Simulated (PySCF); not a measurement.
PySCF input (PW6B95/def2-TZVPD):

```python
from pyscf import gto, scf, dft

mol = gto.M(
    atom='''
    Si   -1.50778772    0.13774757    0.35054881
    As    0.78599117   -0.10273817   -0.21715900
    H    -2.31214413   -0.74463328   -0.52616254
    H    -1.95116584    1.54029198    0.15906993
    H    -1.74116208   -0.24603510    1.76427665
    H     1.17579141    0.91227013    0.86137954
    ''',
    basis='def2-tzvpd',
    charge=0,
    spin=1,
    verbose=4,
)

mf = dft.UKS(mol, xc='pw6b95').density_fit(auxbasis='def2-universal-jkfit')
mf.grids.level = 3
mf.conv_tol = 1e-9
mf.max_cycle = 100
mf.max_memory = 1500
mf.kernel()
if not mf.converged:
    mf = mf.newton()
    mf.kernel(mf.make_rdm1())
for _ in range(2):
    mo, _, stable, _ = mf.stability(return_status=True)
    if stable:
        break
    mf.kernel(mf.make_rdm1(mo, mf.mo_occ))
mf.analyze()
```

Output:

```
PySCF version 2.14.0

[INPUT] verbose = 4
[INPUT] num. atoms = 6
[INPUT] num. electrons = 51
[INPUT] charge = 0
[INPUT] spin (= nelec alpha-beta = 2S) = 1
[INPUT] symmetry False subgroup None
[INPUT] Mole.unit = angstrom
[INPUT] Symbol           X                Y                Z      unit          X                Y                Z       unit  Magmom
[INPUT]  1 Si    -1.507787720000   0.137747570000   0.350548810000 AA   -2.849305844782   0.260305181624   0.662441244192 Bohr   0.0
[INPUT]  2 As     0.785991170000  -0.102738170000  -0.217159000000 AA    1.485308047626  -0.194147003839  -0.410371035484 Bohr   0.0
[INPUT]  3 H     -2.312144130000  -0.744633280000  -0.526162540000 AA   -4.369319166221  -1.407152962437  -0.994303097606 Bohr   0.0
[INPUT]  4 H     -1.951165840000   1.540291980000   0.159069930000 AA   -3.687169061207   2.910729994064   0.300598602354 Bohr   0.0
[INPUT]  5 H     -1.741162080000  -0.246035100000   1.764276650000 AA   -3.290319469678  -0.464938956030   3.333999676465 Bohr   0.0
[INPUT]  6 H      1.175791410000   0.912270130000   0.861379540000 AA    2.221923744516   1.723940697321   1.627771419904 Bohr   0.0

nuclear repulsion = 149.401744373338
number of shells = 53
number of NR pGTOs = 222
number of NR cGTOs = 133
basis = def2-tzvpd
ecp = {}

******** <class 'pyscf.df.df_jk.DFUKS'> ********
method = DFUKS
initial guess = minao
damping factor = 0
level_shift factor = 0
DIIS = <class 'pyscf.scf.diis.CDIIS'>
diis_start_cycle = 1
diis_space = 8
diis_damp = 0
SCF conv_tol = 1e-09
SCF conv_tol_grad = None
SCF max_cycles = 100
direct_scf = False
number electrons alpha = 26  beta = 25
XC library pyscf.dft.libxc version 7.1.2
    S. Lehtola, C. Steigemann, M. J. T. Oliveira, and M. A. L. Marques,  SoftwareX 7, 1–5 (2018)
XC functionals = pw6b95
    Y. Zhao and D. G. Truhlar,  J. Phys. Chem. A 109, 5656 (2005)
radial grids:
    Treutler-Ahlrichs [JCP 102, 346 (1995); DOI:10.1063/1.469408] (M4) radial grids

becke partition: Becke, JCP 88, 2547 (1988); DOI:10.1063/1.454033
pruning grids: <function nwchem_prune>
grids dens level: 3
symmetrized grids: False
atomic radii adjust function: <function treutler_atomic_radii_adjust>
small_rho_cutoff = 0
Set gradient conv threshold to 3.16228e-05
tot grids = 78840
******** <class 'pyscf.df.df.DF'> ********
auxbasis = def2-universal-jkfit
init E= -2528.14331384801
  alpha nocc = 26  HOMO = -0.214477564516306  LUMO = -0.0354552428615563
  beta  nocc = 25  HOMO = -0.293094079417754  LUMO = -0.214477564516308

WARN: HOMO -0.214477564516306 >= LUMO -0.214477564516308
[...]
  beta  nocc = 25  HOMO = -0.282986399824868  LUMO = -0.127243980904819
  HOMO = -0.251042696266  LUMO = -0.127243980905  gap/eV = 3.36873
Extra cycle  E= -2529.05755501104  delta_E= -2.18e-11  |g|= 4.84e-06  |ddm|= 1.36e-05
converged SCF energy = -2529.05755501104  <S^2> = 0.75319781  2S+1 = 2.0031953
uhf_internal: lowest eigs of H = [0.15945898 0.27319539 0.35906779]
<class 'pyscf.df.df_jk.DFUKS'> wavefunction is stable in the internal stability analysis
**** SCF Summaries ****
Total Energy =                       -2529.057555011036584
Nuclear Repulsion Energy =             149.401744373337692
One-electron Energy =                -3816.565420561805240
Two-electron Energy =                 1138.106121177430623
Two-electron Coulomb Energy =         1244.899410801193881
DFT Exchange-Correlation Energy =     -106.793289623763343
HOMO-LUMO gap [eV] =                     3.368734632460965
**** MO energy ****
                             alpha | beta                alpha | beta
MO #1   energy= -426.709084148385  | -426.707382017384  occ= 1 | 1
MO #2   energy= -66.4370393174839  | -66.4372259960409  occ= 1 | 1
MO #3   energy= -54.0999108121629  | -54.0991334718611  occ= 1 | 1
MO #4   energy= -48.3477819163854  | -48.3447806818372  occ= 1 | 1
MO #5   energy= -48.3453464882741  | -48.3441055669214  occ= 1 | 1
MO #6   energy= -48.3446458111237  | -48.343985788927   occ= 1 | 1
MO #7   energy= -7.09570891363547  | -7.09318588217417  occ= 1 | 1
MO #8   energy= -5.36493204077666  | -5.36512530636298  occ= 1 | 1
MO #9   energy= -5.13859676078637  | -5.13217059541348  occ= 1 | 1
MO #10  energy= -5.13311060482534  | -5.13091472701646  occ= 1 | 1
MO #11  energy= -5.13054066286681  | -5.12966325812868  occ= 1 | 1
MO #12  energy= -3.69879584108452  | -3.69917592439558  occ= 1 | 1
MO #13  energy= -3.69785957836696  | -3.69804264347779  occ= 1 | 1
MO #14  energy= -3.69785744076739  | -3.69799374955452  occ= 1 | 1
MO #15  energy= -1.6941661228059   | -1.68945474185774  occ= 1 | 1
MO #16  energy= -1.69320396111634  | -1.68908325746873  occ= 1 | 1
MO #17  energy= -1.69108737226042  | -1.68785351996411  occ= 1 | 1
MO #18  energy= -1.68854974848804  | -1.68700345942963  occ= 1 | 1
MO #19  energy= -1.68745330335522  | -1.68639170631568  occ= 1 | 1
MO #20  energy= -0.649217853535617 | -0.62479313869235  occ= 1 | 1
MO #21  energy= -0.539094162760717 | -0.532436964408946 occ= 1 | 1
MO #22  energy= -0.382434814075774 | -0.378678742015138 occ= 1 | 1
MO #23  energy= -0.375078620071029 | -0.369463337100439 occ= 1 | 1
MO #24  energy= -0.34578054452545  | -0.340081060083834 occ= 1 | 1
MO #25  energy= -0.293481320583233 | -0.282986399824868 occ= 1 | 1
MO #26  energy= -0.25104269626555  | -0.127243980904819 occ= 1 | 0
MO #27  energy= -0.00613517670361539 | -0.00300037079653496 occ= 0 | 0
MO #28  energy= -0.00387193853311418 | -0.000722662300363079 occ= 0 | 0
MO #29  energy= 0.0298952882113478 | 0.0321276594711491 occ= 0 | 0
MO #30  energy= 0.0307730291807068 | 0.0353924856521692 occ= 0 | 0
MO #31  energy= 0.0349674407595652 | 0.0379980060340495 occ= 0 | 0
MO #32  energy= 0.0692693612009155 | 0.0704745036765839 occ= 0 | 0
MO #33  energy= 0.0790034505085243 | 0.0813924861712639 occ= 0 | 0
MO #34  energy= 0.081597713791986  | 0.0848992957971086 occ= 0 | 0
MO #35  energy= 0.0891967835874537 | 0.0932113381332129 occ= 0 | 0
MO #36  energy= 0.0959753610212248 | 0.102500731789324  occ= 0 | 0
MO #37  energy= 0.1009423703287    | 0.102988624147631  occ= 0 | 0
MO #38  energy= 0.111854200093798  | 0.118798287607407  occ= 0 | 0
MO #39  energy= 0.115524800038468  | 0.121756723187194  occ= 0 | 0
MO #40  energy= 0.128913214761659  | 0.134885079857851  occ= 0 | 0
MO #41  energy= 0.13455552265345   | 0.137830507478818  occ= 0 | 0
MO #42  energy= 0.171314803800023  | 0.172446890095371  occ= 0 | 0
MO #43  energy= 0.182649726785853  | 0.184853672737203  occ= 0 | 0
MO #44  energy= 0.190591673084176  | 0.192609168049739  occ= 0 | 0
MO #45  energy= 0.198323715365294  | 0.200756318758115  occ= 0 | 0
MO #46  energy= 0.229430103603859  | 0.230581789454278  occ= 0 | 0
MO #47  energy= 0.237757969428568  | 0.238883212186686  occ= 0 | 0
MO #48  energy= 0.243956177366121  | 0.245287776864896  occ= 0 | 0
MO #49  energy= 0.249334423110139  | 0.252251537669224  occ= 0 | 0
MO #50  energy= 0.257262528841433  | 0.258716819986971  occ= 0 | 0
MO #51  energy= 0.276882847372681  | 0.279158390064946  occ= 0 | 0
MO #52  energy= 0.281623798766632  | 0.284570877273893  occ= 0 | 0
MO #53  energy= 0.302907311139672  | 0.307433606504107  occ= 0 | 0
MO #54  energy= 0.327406604529829  | 0.328054203723431  occ= 0 | 0
MO #55  energy= 0.344137290329655  | 0.346214160310941  occ= 0 | 0
MO #56  energy= 0.356986076184675  | 0.367097438344306  occ= 0 | 0
MO #57  energy= 0.374416284625496  | 0.379196280022205  occ= 0 | 0
MO #58  energy= 0.378675329304229  | 0.382280152501696  occ= 0 | 0
MO #59  energy= 0.381977712803127  | 0.401145771049065  occ= 0 | 0
MO #60  energy= 0.402289737118099  | 0.404811680886753  occ= 0 | 0
MO #61  energy= 0.403550963003068  | 0.411680266314256  occ= 0 | 0
MO #62  energy= 0.405524098497227  | 0.41434507777311   occ= 0 | 0
MO #63  energy= 0.415942064820284  | 0.417433651896508  occ= 0 | 0
MO #64  energy= 0.45618086574226   | 0.457313427544097  occ= 0 | 0
MO #65  energy= 0.464132386910248  | 0.465345068958539  occ= 0 | 0
MO #66  energy= 0.486004273426864  | 0.489565041275126  occ= 0 | 0
MO #67  energy= 0.492348221067396  | 0.508956165574612  occ= 0 | 0
MO #68  energy= 0.500962146551737  | 0.511474419533086  occ= 0 | 0
MO #69  energy= 0.535444923242752  | 0.549595624304477  occ= 0 | 0
MO #70  energy= 0.544349458776173  | 0.550326320683512  occ= 0 | 0
MO #71  energy= 0.57793762539009   | 0.582911781847475  occ= 0 | 0
MO #72  energy= 0.628330188879268  | 0.635250941288849  occ= 0 | 0
MO #73  energy= 0.639586990425206  | 0.645863930670354  occ= 0 | 0
MO #74  energy= 0.659575601982203  | 0.663449108461823  occ= 0 | 0
MO #75  energy= 0.691049509933798  | 0.694064928400786  occ= 0 | 0
MO #76  energy= 0.718791094123834  | 0.72086067561917   occ= 0 | 0
MO #77  energy= 0.860892924986096  | 0.87176482589544   occ= 0 | 0
MO #78  energy= 0.970836536097277  | 0.982919696498253  occ= 0 | 0
MO #79  energy= 0.98532446406562   | 0.991951518734431  occ= 0 | 0
MO #80  energy= 0.992234034256511  | 0.993209939584502  occ= 0 | 0
MO #81  energy= 0.996155170889545  | 1.00163787611736   occ= 0 | 0
MO #82  energy= 1.07800839005102   | 1.0832798566237    occ= 0 | 0
MO #83  energy= 1.09044972447053   | 1.09645040986008   occ= 0 | 0
MO #84  energy= 1.10771726357423   | 1.11938917312576   occ= 0 | 0
MO #85  energy= 1.11358770616835   | 1.11996993614015   occ= 0 | 0
MO #86  energy= 1.15119452553316   | 1.16292435073769   occ= 0 | 0
MO #87  energy= 1.15974042606184   | 1.1681780203752    occ= 0 | 0
MO #88  energy= 1.16599264236028   | 1.17310787717977   occ= 0 | 0
MO #89  energy= 1.17078135898113   | 1.18202688350976   occ= 0 | 0
MO #90  energy= 1.20587270015995   | 1.23310362405276   occ= 0 | 0
MO #91  energy= 1.21242862646051   | 1.24241098624156   occ= 0 | 0
MO #92  energy= 1.24605651112173   | 1.25577089140812   occ= 0 | 0
MO #93  energy= 1.25828887737243   | 1.26892478206295   occ= 0 | 0
MO #94  energy= 1.26593418105513   | 1.29030298800235   occ= 0 | 0
MO #95  energy= 1.29336838004913   | 1.31081921138708   occ= 0 | 0
MO #96  energy= 1.30045405533953   | 1.31558991758865   occ= 0 | 0
MO #97  energy= 1.37675888214761   | 1.38179367694577   occ= 0 | 0
MO #98  energy= 1.40187721516692   | 1.4301188589476    occ= 0 | 0
MO #99  energy= 1.51601464266678   | 1.51646418709515   occ= 0 | 0
MO #100 energy= 1.51828410012158   | 1.5192699058199    occ= 0 | 0
MO #101 energy= 1.54776290600928   | 1.56542854395127   occ= 0 | 0
MO #102 energy= 1.60471913764619   | 1.62950165914469   occ= 0 | 0
MO #103 energy= 1.62355508032157   | 1.63005234738211   occ= 0 | 0
MO #104 energy= 1.77162477110967   | 1.77776357765434   occ= 0 | 0
```
